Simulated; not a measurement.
Ionisation ladder of neptunium, from Np XXIII to Np XLIV. Each ion is in the ground configuration listed by NIST, and IE = E(next ion) - E(this ion). Calculated with a radial shooting solver on a logarithmic mesh with Libxc functionals: scalar-relativistic Kohn-Sham, BLYP, spin-polarised, spherical densities, finite nucleus; open shells are filled with parallel spins first (spin-orbit coupling, left out, can overturn this in heavy ions); Fermi nuclear charge, rms radius 5.7436 fm.

species,configuration,"IE, Delta-SCF (eV)",-e(HOMO) (eV),HOMO,<r> HOMO (bohr),"IE, NIST (eV)",kind,error (eV)
Np XXIII,[Xe] 4f14 5d3,562.03,547.71,5d up,0.759,565,theory,-3.0
Np XXIV,[Xe] 4f14 5d2,591.54,577.11,5d up,0.752,596,theory,-4.5
Np XXV,[Xe] 4f14 5d1,621.22,606.73,5d up,0.745,626,theory,-4.8
Np XXVI,[Xe] 4f14,782.15,766.52,5p,0.677,770,theory,+12.2
Np XXVII,[Kr] 4d10 4f14 5s2 5p5,814.67,799.05,5p down,0.672,810,theory,+4.7
Np XXVIII,[Kr] 4d10 4f14 5s2 5p4,847.25,831.59,5p down,0.667,850,theory,-2.7
Np XXIX,[Kr] 4d10 4f14 5s2 5p3,887.75,871.59,5p up,0.662,880,theory,+7.7
Np XXX,[Kr] 4d10 4f14 5s2 5p2,921.43,905.29,5p up,0.658,980,theory,-58.6
Np XXXI,[Kr] 4d10 4f14 5s2 5p1,954.99,938.96,5p up,0.653,1020,theory,-65.0
Np XXXII,[Kr] 4d10 4f14 5s2,1119.0,1101.7,5s,0.600,1130,theory,-11.0
Np XXXIII,[Kr] 4d10 4f14 5s1,1159.0,1141.3,5s up,0.596,1170,theory,-11.0
Np XXXIV,[Kr] 4d10 4f14,1367.0,1335.6,4f,0.331,1280,theory,+87.0
Np XXXV,[Kr] 4d10 4f13,1431.3,1399.4,4f down,0.328,1360,theory,+71.3
Np XXXVI,[Kr] 4d10 4f12,1496.6,1464.2,4f down,0.325,1430,theory,+66.6
Np XXXVII,[Kr] 4d10 4f11,1562.8,1530.1,4f down,0.321,1510,theory,+52.8
Np XXXVIII,[Kr] 4d10 4f10,1630.1,1596.9,4f down,0.318,1590,theory,+40.1
Np XXXIX,[Kr] 4d10 4f9,1698.3,1664.6,4f down,0.315,1670,theory,+28.3
Np XL,[Kr] 4d10 4f8,1767.4,1733.3,4f down,0.312,1740,theory,+27.4
Np XLI,[Kr] 4d10 4f7,1854.6,1819.5,4f up,0.308,1820,theory,+34.6
Np XLII,[Kr] 4d10 4f6,1926.6,1891.1,4f up,0.305,1910,theory,+16.6
Np XLIII,[Kr] 4d10 4f5,1999.6,1963.7,4f up,0.302,1990,theory,+9.6
Np XLIV,[Kr] 4d10 4f4,2073.5,2037.1,4f up,0.300,2070,theory,+3.5

Reference values: NIST Atomic Spectra Database (exp. = measured, semi-emp. = semi-empirical, theory = theoretical value adopted there). The ionisation energy per charge of the ion left behind rises most, in proportion, at Np XXVI ([Xe] 4f14), from 24.849 to 30.083 eV. Open shells are spherical and high-spin; term and fine-structure splittings are not resolved. Spin-orbit splitting is averaged out at the scalar-relativistic level.

Cost: 23 timed runs behind this took 0.23 to 0.3 s of wall time each (median 0.24 s), on one thread (processor not recorded).
